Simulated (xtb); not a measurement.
xtb input:

```bash
xtb mol.xyz --gfnff --opt tight --chrg 0 --uhf 0
```
mol.xyz:
```
4

Li     1.28259061     0.02236053    -0.00513137
Cl    -0.03105679     1.77987029    -0.00668596
Li    -1.28259061    -0.02236053     0.00513137
Cl     0.03105679    -1.77987029     0.00668596
```

### Question
Predict the final energy.

### Answer
-0.21040 Eh (GFN-FF).
